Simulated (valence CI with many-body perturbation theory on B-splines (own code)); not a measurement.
Results of a calculation; reference values are marked as such.
# Hyperfine factors and g values of Ts103+

Level of theory: valence CI with perturbative core correlation (CI+MBPT): four valence electrons over a frozen Dirac-Fock core [Ne], radial functions for each j: 11 s, 11 p, 9 d, 7 f, 5 g, 2 h, 1 i, with the one-electron correlation potential Σ1 (screened to all orders), the two-electron term Σ2, the three-electron term Σ3, Breit, model QED; selected single and double excitations, second order for the rest (own B-spline code, finite nucleus).

The last digits are not significant, and no measured levels were compared; by estimate large intervals hold to a few tenths of a per cent, small ones and those within an open d or f shell to about a per cent. The start configuration was taken from a lighter ion of the sequence.

A/g_I is the dipole constant over the nuclear g factor μ/I (μ in nuclear magnetons, uniformly magnetised nucleus), B/Q the quadrupole constant per barn. Both hold the static response of the core; the bare values leave it out. Large factors of s and p1/2 electrons are usually good to 5 to 10 %; those of open d and f shells near neutrality can be off by tens of per cent, and small factors of p3/2, d and f electrons come from cancelling terms and can be off by a factor of two or in sign, in half-filled shells by more. B is blank for J = 1/2, where it vanishes, and for nearly pure S terms. Energies count from the lowest level. Levels with J = 0 are left out.

Levels are named by their leading jj configuration (3d3/2^4 stands for four electrons in 3d with j = 3/2), which in mixed levels can hold well under half, so a name can repeat and another be missing. Letters in brackets count levels of one name in rising energy.

```
                         Level  E (× 10³ cm⁻¹)      g  A/g_I (MHz)  A/g_I bare  B/Q (MHz/b)  B/Q bare
        (3s^2 3p1/2 3p3/2) J=1           31185  1.468    -1.02e+07   -1.00e+07      1340000   1330000
        (3s^2 3p1/2 3p3/2) J=2           31286  1.125     1.24e+07    1.22e+07      2630000   2600000
        (3s 3p1/2^2 3p3/2) J=2           33851  1.455     2.46e+07    2.42e+07      2610000   2590000
        (3s 3p1/2^2 3p3/2) J=1           34186  1.052    -2.01e+07   -1.97e+07      1170000   1160000
        (3s^2 3p1/2 3d3/2) J=2           34356  0.731     1.22e+07    1.20e+07       561000    570000
        (3s^2 3p1/2 3d3/2) J=1           35143  0.874    -1.34e+07   -1.32e+07       492000    492000
        (3s 3p1/2^2 3d3/2) J=1           37110  0.458    -2.33e+07   -2.28e+07       249000    254000
        (3s 3p1/2^2 3d3/2) J=2           37232  1.066     2.44e+07    2.40e+07       496000    505000
        (3s^2 3p1/2 3d5/2) J=2           40025  1.258     -7350000    -7230000       366000    365000
        (3s^2 3p1/2 3d5/2) J=3           40070  1.073      7880000     7780000       420000    418000
        (3s 3p1/2^2 3d5/2) J=3           42700  1.299     1.62e+07    1.59e+07       409000    408000
        (3s 3p1/2^2 3d5/2) J=2           42937  1.028    -1.57e+07   -1.54e+07       335000    335000
            (3s^2 3p3/2^2) J=2           62652  1.294      1150000     1130000        60400     59800
    (3s 3p1/2 3p3/2^2) J=2 [a]           64867  1.497     1.14e+07    1.12e+07       164000    162000
        (3s 3p1/2 3p3/2^2) J=3           65150  1.283     2.38e+07    2.34e+07        91900     91400
    (3s 3p1/2 3p3/2^2) J=2 [b]           65480  1.088      3880000     3840000       -33000    -32400
    (3s 3p1/2 3p3/2^2) J=1 [a]           65522  1.234     1.37e+07    1.35e+07     -1680000  -1670000
    (3s 3p1/2 3p3/2^2) J=1 [b]           65707  1.292     2.23e+07    2.19e+07      1600000   1580000
        (3s^2 3p3/2 3d3/2) J=3           66150  1.039      1550000     1550000      3090000   3080000
        (3s^2 3p3/2 3d3/2) J=2           66300  1.028      -513000     -476000       -80000    -79200
        (3s^2 3p3/2 3d3/2) J=1           66304  1.092      2050000     2030000     -1360000  -1350000
(3s 3p1/2 3p3/2 3d3/2) J=2 [a]           67868  1.078      4270000     4220000      -139000   -138000
(3s 3p1/2 3p3/2 3d3/2) J=1 [a]           67980  1.055      7140000     7040000     -1210000  -1200000
(3s 3p1/2 3p3/2 3d3/2) J=3 [a]           68060  1.077     1.44e+07    1.42e+07      1240000   1230000
         (3p1/2^2 3p3/2^2) J=2           68261  1.223     1.07e+07    1.05e+07      -148000   -149000
    (3s 3p1/2 3p3/2 3d3/2) J=4           68311  1.098     1.84e+07    1.81e+07      3030000   3020000
(3s 3p1/2 3p3/2 3d3/2) J=2 [b]           68516  0.889     1.43e+07    1.41e+07     -1090000  -1080000
(3s 3p1/2 3p3/2 3d3/2) J=3 [b]           68647  0.994      8340000     8230000      1630000   1630000
(3s 3p1/2 3p3/2 3d3/2) J=1 [b]           68742  0.828     3.55e+07    3.49e+07       596000    596000
(3s 3p1/2 3p3/2 3d3/2) J=3 [c]           68770  1.131      9120000     8980000      2730000   2710000
(3s 3p1/2 3p3/2 3d3/2) J=1 [c]           68792  1.504     3.78e+07    3.72e+07       904000    897000
(3s 3p1/2 3p3/2 3d3/2) J=2 [c]           68854  1.241      6750000     6650000      1500000   1480000
(3s 3p1/2 3p3/2 3d3/2) J=2 [d]           69193  0.985     -5840000    -5720000       476000    478000
(3s 3p1/2 3p3/2 3d3/2) J=1 [d]           69245  0.997     -6770000    -6640000     -1030000  -1020000
```

The calculation behind this took 3.1 min (wall time) on one thread of Arm Neoverse V2. The host was shared with other jobs.
